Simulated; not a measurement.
The numbers below are computed, except where a source is named.
Correlation energies from several functionals, in hartree. Species: Cr+ [Ar] 3d5; Cs4+ [Kr] 4d10 5s2 5p3; Yb [Xe] 4f14 6s2; Ba [Xe] 6s2; As4+ [Ar] 3d10 4s1. Code: a radial shooting solver on a logarithmic mesh with Libxc functionals. Model: non-relativistic Kohn-Sham, exchange-only PBE, spin-polarised, spherical densities, point nucleus. Every spin shell is full or empty, so the densities are truly spherical. Functionals are evaluated on that one density, not self-consistently.

| functional | Cr+ | Cs4+ | Yb | Ba | As4+ |
|---|---|---|---|---|---|
| PW92 | -1.9184 | -5.0564 | -7.1069 | -5.3538 | -2.7560 |
| PZ | -1.9083 | -5.0533 | -7.1106 | -5.3548 | -2.7519 |
| PBE | -0.97464 | -2.8075 | -4.1241 | -3.0061 | -1.4447 |
| PBEsol | -1.1237 | -3.1768 | -4.6324 | -3.3998 | -1.6524 |
| LYP | -1.0053 | -2.6438 | -3.7344 | -2.8308 | -1.4513 |
| PW91 | -1.0641 | -3.0411 | -4.4320 | -3.2462 | -1.5744 |
| revTPSS | -0.99481 | -2.8385 | -4.1649 | -3.0469 | -1.4651 |
| Tao-Mo | -0.91687 | -2.7166 | -4.0253 | -2.9075 | -1.3813 |

Time and hardware: 5 timed runs behind this took 0.16 to 0.32 s of wall time each (median 0.22 s), on one thread (processor not recorded).
